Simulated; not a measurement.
C₂H₇NbO₂, SMILES `[CH3][Nb]([CH3])(=[O])[OH]`. The species carries charge 0 and has multiplicity 1. Nb takes the def2 core potential.

| atom | x (Å) | y (Å) | z (Å) |
| --- | --- | --- | --- |
| C1 | -1.5064 | -0.8860 | 0.6179 |
| Nb2 | 0.5421 | -0.2628 | 0.3774 |
| C3 | 0.5891 | 1.6390 | -0.6344 |
| O4 | 1.1555 | -0.0009 | 1.9321 |
| O5 | 1.5906 | -1.5735 | -0.5110 |
| H6 | -1.9560 | -1.1765 | -0.3379 |
| H7 | -2.0704 | -0.0344 | 1.0201 |
| H8 | -1.6164 | -1.7128 | 1.3245 |
| H9 | -0.1336 | 2.3000 | -0.1385 |
| H10 | 0.3031 | 1.5444 | -1.6876 |
| H11 | 1.5671 | 2.1240 | -0.5773 |
| H12 | 1.5353 | -1.9605 | -1.3853 |

Question: What are the harmonic wavenumbers in cm⁻¹ at PBE0-D4/def2-TZVP (finite differences of forces, unscaled)? (Best estimate.)

Answer: Computed: 52, 81, 118, 142, 159, 175, 248, 252, 326, 440, 530, 538, 560, 595, 599, 732, 1043, 1180, 1188, 1405, 1411, 1415, 1421, 3016, 3019, 3098, 3101, 3127, 3127, 3933.

Question: Is this a minimum?

Answer: Yes, all 30 modes are real.

Question: Give the ideal-gas thermochemistry at 298.15 K and 1 bar (rigid rotor, harmonic oscillator; point group Cs, symmetry number 1).

Answer: Zero-point energy 221.5 kJ/mol; H(298) − E = 249.6 kJ/mol; entropy 402.6 J/(mol·K), of which translation 171.8, rotation 113.1, vibration 117.6; G(298) − E = 129.6 kJ/mol. Modes under 100 cm⁻¹ are hindered rotations or soft bends, so the harmonic entropy is rough.

Wall times of runs on this molecule (12 atoms): PBE0-D4/def2-TZVP relaxation, 14 s; PBE0-D4/def2-TZVP vibrational analysis, 95 s. They ran on 8 threads of AMD EPYC 7B13. The hosts were shared, and the program was a development build.
